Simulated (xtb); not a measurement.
spiropentane (C$_{5}$H$_{8}$), singlet, geometry from GFN2-xTB; GFN2-xTB (xtb 6.7.1).

A correct input:

Here is a job for xtb.
```
$ xtb mol.xyz --gfn 2 --chrg 0 --uhf 0 --json

# file mol.xyz
13

C     -0.00000000     0.00000000    -0.00000000
C     -0.00182361     0.75712103     1.26951912
C     -0.00724090    -0.75692178     1.26961859
C      0.76154884    -0.00280807    -1.26686616
C     -0.75248433     0.00260883    -1.27227155
H     -0.90565533     1.26977259     1.56649558
H      0.90350969     1.26329978     1.57295465
H     -0.91471785    -1.26305341     1.56666197
H      0.89444717    -1.26952623     1.57312105
H      1.26877238    -0.90924239    -1.56522757
H      1.27524566     0.89993416    -1.56534643
H     -1.26403750    -0.90018052    -1.57427020
H     -1.25756421     0.90899603    -1.57438905
```

It converges to -14.72330 Eh.

Edit:
```diff
-$ xtb mol.xyz --gfn 2 --chrg 0 --uhf 0 --json
+$ xtb mol.xyz --gfn 2 --json
+# file .CHRG
+1
+
```

Predict the outcome of the edited job.

A .CHRG file left from another job sets the charge, as no --chrg was typed. The run ends without an error, but with the wrong result: -14.19938 Eh against -14.72330 Eh for the correct input (328.8 kcal/mol). Signs: gap 9.71 eV in place of 9.73 eV; gradient norm 0.028 Eh/bohr in place of 0.000 Eh/bohr.

Edit:
```diff
-C     -0.00182361     0.75712103     1.26951912
-C     -0.00724090    -0.75692178     1.26961859
-C      0.76154884    -0.00280807    -1.26686616
-C     -0.75248433     0.00260883    -1.27227155
-H     -0.90565533     1.26977259     1.56649558
-H      0.90350969     1.26329978     1.57295465
-H     -0.91471785    -1.26305341     1.56666197
-H      0.89444717    -1.26952623     1.57312105
-H      1.26877238    -0.90924239    -1.56522757
-H      1.27524566     0.89993416    -1.56534643
-H     -1.26403750    -0.90018052    -1.57427020
-H     -1.25756421     0.90899603    -1.57438905
+C    -0.00344612    1.43075139    2.39904345
+C    -0.01368332   -1.43037486    2.39923142
+C     1.43911874   -0.00530648   -2.39403008
+C    -1.42198930    0.00492997   -2.40424479
+H    -1.71144054    2.39952244    2.96024762
+H     1.70738587    2.38729060    2.97245349
+H    -1.72856622   -2.38682503    2.96056205
+H     1.69026018   -2.39905688    2.97276795
+H     2.39763231   -1.71821910   -2.95785143
+H     2.40986504    1.70062909   -2.95807604
+H    -2.38868469   -1.70109465   -2.97493952
+H    -2.37645194    1.71775355   -2.97516412
```

What happens when this is run?

Coordinates in bohr were typed where the program reads ångström. The run ends without an error, but with the wrong result: -12.85591 Eh against -14.72330 Eh for the correct input (1171.8 kcal/mol). Signs: gap 0.15 eV in place of 9.73 eV; gradient norm 0.160 Eh/bohr in place of 0.000 Eh/bohr.

Edit:
```diff
-$ xtb mol.xyz --gfn 2 --chrg 0 --uhf 0 --json
+$ xtb mol.xyz --gfn 3 --chrg 0 --uhf 0 --json
```

Predict the outcome of the edited job.

--gfn 3 names no method. The program accepts it and gives the same energy as the correct input, -14.72330 Eh, so here the slip does no harm.

Edit:
```diff
-$ xtb mol.xyz --gfn 2 --chrg 0 --uhf 0 --json
+$ xtb mol.xyz --gfn 2 --chrg 0 --uhf 1 --json
```

What happens when this is run?

--uhf was given the multiplicity, not the number of unpaired electrons. The program accepts it and gives the same energy as the correct input, -14.72330 Eh, so here the slip does no harm.
